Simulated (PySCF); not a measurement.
Match the calculated data to a structure.

- NMR, other nuclei: isotropic shieldings of nuclei other than C and H, by class: 296 (2 F) ppm [GIAO PBE0/pcSseg-1]
- Rotational structure: rotational constants A, B, C: 5.668, 1.428, 1.141 GHz [PBE0-D3(BJ)/def2-SVP]
- 13C NMR: chemical shifts (computed TMS as zero) by class: 165.8 (2 C), 121.9 (4 C) ppm [GIAO PBE0/pcSseg-1]
- 1H NMR: chemical shifts (computed TMS as zero) by class: 7.12 (4 H) ppm [GIAO PBE0/pcSseg-1]
- Couplings: largest of the computed one-bond spin–spin couplings (means over like bonds): 19F–13C -312.0 (×2), 13C–1H +171.4 (×4), 13C–13C +76.7 (×4), 13C–13C +66.0 (×2) Hz [B3LYP/pcJ-1, spin–dipole term left out for some pairs]
- Dipole: 0.00 D [PBE0/pcSseg-1]

The electronic properties come from PySCF, for the isolated species, density fitting. Levels stand in brackets. Geometry: PBE0-D3(BJ)/def2-SVP; no solvent, vibrations or thermal averaging. NMR classes are plain means over equivalent atoms (diastereotopic ones count apart unless rotation or inversion swaps them), as if these changed places fast.

Question: Which candidate is it?
A. `Fc1ccccc1F`
B. `Fc1cccc(Br)c1`
C. `Fc1ccc(F)cc1`
D. `Fc1ccccc1Cl`

Answer: C. It is `Fc1ccc(F)cc1`. Numbering: `[F:1][c:2]1[cH:3][cH:4][c:5]([F:6])[cH:7][cH:8]1`. Its formula, C6H4F2, gives 4 degrees of unsaturation: 1 ring and 3 π bonds in the structure found (Kekulé form). 6 carbons fall into 2 classes; from least to most shielded: aromatic C–F carbon [C2/C5] (165.8 ppm, 2 C), aromatic CH carbon [C3/C4/C7/C8] (121.9 ppm, 4 C). All hydrogens form one class (7.12 ppm): aromatic hydrogen. The other shieldings belong to: 296 ppm, aryl fluorine [F1/F6]. The couplings run between: -312.0 Hz, aryl fluorine [F1] and aromatic C–F carbon [C2] (with 1 like pair); +171.4 Hz, aromatic CH carbon [C3] and its hydrogen (with 3 like pairs); +76.7 Hz, aromatic C–F carbon [C2] and aromatic CH carbon [C3] (with 3 like pairs); +66.0 Hz, aromatic CH carbon [C3] and aromatic CH carbon [C4] (with 1 like pair). The vanishing dipole is forced by symmetry. The optimised geometry has point group D2h and is an asymmetric top.

The others, at the same levels:
- `Fc1ccccc1F` fails: it has 3 carbon classes against 2; its computed 13C shifts are 158.5 (2 C), 129.2 (2 C), 123.0 (2 C) ppm, 1H shifts are 7.26 (2 H), 7.18 (2 H) ppm and rotational constant A is 3.271 GHz (against 5.668 GHz).
- `Fc1ccccc1Cl` fails: it has 6 carbon classes against 2; its computed 13C shifts are 166.1 (1 C), 136.9 (1 C), 133.0 (1 C), 132.0 (1 C), 129.1 (1 C), 121.7 (1 C) ppm, 1H shifts are 7.51 (1 H), 7.30 (1 H), 7.20 (1 H), 7.18 (1 H) ppm and rotational constant A is 2.927 GHz (against 5.668 GHz).
- `Fc1cccc(Br)c1` fails: it has 6 carbon classes against 2; its computed 13C shifts are 170.2 (1 C), 144.0 (1 C), 135.8 (1 C), 133.0 (1 C), 125.1 (1 C), 119.1 (1 C) ppm, 1H shifts are 7.36 (1 H), 7.32 (1 H), 7.30 (1 H), 7.03 (1 H) ppm and rotational constant A is 3.318 GHz (against 5.668 GHz).

Wall-clock times with 12 atoms in the input: PBE0/pcSseg-1 NMR shielding (4 runs), 15 to 21 s each; B3LYP/pcJ-1 indirect spin-spin coupling, 33 s; PBE0-D3(BJ)/def2-SVP geometry optimisation (4 runs), 50 to 87 s each. They ran on one thread of Intel Xeon at 2.3 GHz (where recorded). This isn't a like-for-like benchmark. Some hosts were shared, so the times are rough.
